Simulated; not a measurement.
Values are calculated unless marked as measured or tabulated.
Db I, configuration [Rn] 5f14 6d3 7s1 7p1 (not the ground configuration).

Code: a radial shooting solver on a logarithmic mesh with Libxc functionals. Model: scalar-relativistic Kohn-Sham, exchange-only r2SCAN, spin-polarised, spherical densities, finite nucleus; open shells are filled with parallel spins first (spin-orbit coupling, left out, can overturn this in heavy ions); meta-GGA in the generalised Kohn-Sham scheme; Fermi nuclear charge, rms radius 5.96 fm (estimated from 0.836 A^(1/3) + 0.57 fm).

Energy parts (hartree):
| part | energy |
|---|---|
| total | -39446.2121 |
| kinetic | 49660.9385 |
| electron-nucleus | -102854.3188 |
| Hartree | 14343.5290 |
| exchange | -596.3608 |

Orbitals (lengths in bohr, moments of r in powers of bohr; r(max) is where P^2 peaks):
| orbital | occ. | eigenvalue (hartree) | r(max) | <1/r> |
|---|---|---|---|---|
| 1s up | 1 | -5945.951 | 0.006211 | 159.7 |
| 1s down | 1 | -5945.951 | 0.006211 | 159.7 |
| 2s up | 1 | -1175.083 | 0.03878 | 37.75 |
| 2s down | 1 | -1175.080 | 0.03878 | 37.75 |
| 2p up | 3 | -920.8433 | 0.03476 | 28.73 |
| 2p down | 3 | -920.8407 | 0.03475 | 28.73 |
| 3s down | 1 | -309.5631 | 0.1111 | 13.68 |
| 3s up | 1 | -309.5629 | 0.1111 | 13.68 |
| 3p down | 3 | -240.8074 | 0.1175 | 11.21 |
| 3p up | 3 | -240.8072 | 0.1175 | 11.21 |
| 3d up | 5 | -193.0152 | 0.09694 | 10.19 |
| 3d down | 5 | -193.0140 | 0.09694 | 10.19 |
| 4s up | 1 | -85.26653 | 0.2463 | 5.989 |
| 4s down | 1 | -85.26465 | 0.2463 | 5.989 |
| 4p up | 3 | -62.89006 | 0.2700 | 5.048 |
| 4p down | 3 | -62.88852 | 0.2700 | 5.048 |
| 4d up | 5 | -44.57853 | 0.2725 | 4.536 |
| 4d down | 5 | -44.57649 | 0.2725 | 4.536 |
| 4f up | 7 | -26.69879 | 0.2320 | 4.185 |
| 4f down | 7 | -26.69700 | 0.2320 | 4.185 |
| 5s up | 1 | -20.49832 | 0.4977 | 2.783 |
| 5s down | 1 | -20.49332 | 0.4977 | 2.783 |
| 5p up | 3 | -13.27065 | 0.5612 | 2.336 |
| 5p down | 3 | -13.26718 | 0.5612 | 2.335 |
| 5d up | 5 | -6.81952 | 0.6209 | 1.979 |
| 5d down | 5 | -6.81655 | 0.6210 | 1.979 |
| 6s up | 1 | -3.17077 | 1.027 | 1.199 |
| 6s down | 1 | -3.14595 | 1.025 | 1.208 |
| 6p up | 3 | -1.44483 | 1.255 | 0.9098 |
| 6p down | 3 | -1.37881 | 1.244 | 0.9307 |
| 5f up | 7 | -0.90090 | 0.7206 | 1.462 |
| 5f down | 7 | -0.88560 | 0.7198 | 1.474 |
| 7s up | 1 | -0.30611 | 2.636 | 0.4095 |
| 6d up | 3 | -0.16913 | 1.836 | 0.5239 |
| 7p up | 1 | -0.07807 | 3.766 | 0.2725 |

The highest occupied level is 7p up at -2.124 eV. The density falls to 0.001 e/bohr^3 at r = 5.16 bohr. The electron density at the nucleus is 2.136e+07 e/bohr^3 (large components only). Summed over all electrons, <r^2> = 98.33 bohr^2, which gives a Langevin (diamagnetic) susceptibility term of -77.9 x 10^-6 cm^3/mol.

The run behind this took 0.44 s (wall time) on one thread of Arm Neoverse N1. The host was shared, so the time is rough.
